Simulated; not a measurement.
Reactions of CH5BSe2 (`CB([SeH])[SeH]`).

Gas-phase electronic energies from the program, PBE0-D4/def2-TZVP geometries. CBS: MP2 limit from def2 TZ/QZ plus the TZ coupled-cluster correction, frozen cores. This one scheme is used for every species. DFT in def2-TZVPP. B3LYP here is the variant with VWN-RPA as its local correlation; programs differ in this. def2 core potentials past Kr. For Ge, In, Se, Sn outer-core shells are correlated without core-valence functions, which leaves a few kJ/mol of doubt a bond. Scalar relativity is left out up to krypton. One conformer a species, not always the lowest. Close contacts that the SMILES don't draw, and that count in the energies: Se···Al 2.74 Å in `[OH][Al]([F])[CH2][SeH]`.

```csv
reaction,CCSD/CBS(def2) (kJ/mol),PBE0-D4 (kJ/mol),B3LYP-D4 (kJ/mol),r2SCAN-D4 (kJ/mol)
`CB([SeH])[SeH]` + CH₄ → `CB(C)[SeH]` + H₂Se,69,71,70,72
`CB([SeH])[SeH]` + `CC(=N)Cl` → `CB(Cl)[SeH]` + `CC(=N)[SeH]`,-20,-18,-22,-19
`CB([SeH])[SeH]` + `NB(O)F` → `NB(F)[SeH]` + `CB(O)[SeH]`,13,11,9,10
`CB([SeH])[SeH]` + `C[Si](Cl)(Cl)Cl` → `CB(C)[SeH]` + `Cl[Si](Cl)(Cl)[SeH]`,23,22,21,24
`CB([SeH])[SeH]` + `CC(=N)O` → `CC(=N)[SeH]` + `CB(O)[SeH]`,-29,-23,-34,-28
`CB([SeH])[SeH]` + `O[SiH2]OCF` → `FCO[SiH2][SeH]` + `CB(O)[SeH]`,-12,-20,-17,-17
`CB([SeH])[SeH]` + `CO[SiH](C)[GeH3]` → `C[B]([GeH3])[SeH]` + `CO[SiH](C)[SeH]`,4,9,9,9
`CB([SeH])[SeH]` + `C[CH2][Al]([OH])[F]` → `[OH][Al]([F])[CH2][SeH]` + `CB(C)[SeH]`,49,49,48,44
`CB([SeH])[SeH]` + `[CH3][InH2]` → `[SeH][InH2]` + `CB(C)[SeH]`,-83,-82,-84,-84
`CB([SeH])[SeH]` + `[OH][SnH2][OH]` → `CB(O)[SeH]` + `[OH][SnH2][SeH]`,-108,-112,-112,-109
```

**Question.** Give the CCSD(T)/CBS values in the same order. (Estimate.)

**Answer.** The program gave: 73, -19, 14, 24, -30, -11, 5, 49, -79, -104 kJ/mol.

Largest T1 diagnostic: 0.014, for `[OH][SnH2][OH]`.

Wall-clock times of runs on species here (3 to 15 atoms): PBE0-D4/def2-TZVPP single point (24 runs), 0.25 to 6 s each on 2 to 8 threads, plus one NVIDIA H100 GPU for one of the runs; PBE0-D4/def2-TZVP vibrational analysis (19 runs), 1.7 s to 3 min each on 2 to 8 threads. They ran on various AMD EPYC, Arm Neoverse and Intel Xeon processors (where recorded). Some hosts and some GPUs were shared with other jobs. The program was a development build.
